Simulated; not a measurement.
Problem. All-electron calculation, Dirac Kohn-Sham, PBE, spin-unpolarised, spherical densities, point nucleus; open shells are shared between the two j in proportion to 2j + 1. Program: a radial shooting solver on a logarithmic mesh with Libxc functionals. Each species is in its NIST ground configuration. Rank No+, Cf+, Cm+, Th+, Pu+, Lr+, Np+, Pa+, Fm+, Am+, Md+, U+, Bk+, Es+, Ac+ by Delta-SCF ionisation energy (eV), largest first.

Solution. Lr+ 14.819, Pa+ 13.038, No+ 12.960, Md+ 12.803, Fm+ 12.648, Es+ 12.495, Cf+ 12.343, U+ 12.265, Bk+ 12.191, Th+ 12.185, Ac+ 11.918, Am+ 11.887, Pu+ 11.730, Np+ 10.219, Cm+ 10.086.

Timing: 30 timed runs behind this took 0.22 to 0.27 s of wall time each (median 0.24 s), on one thread (processor not recorded).
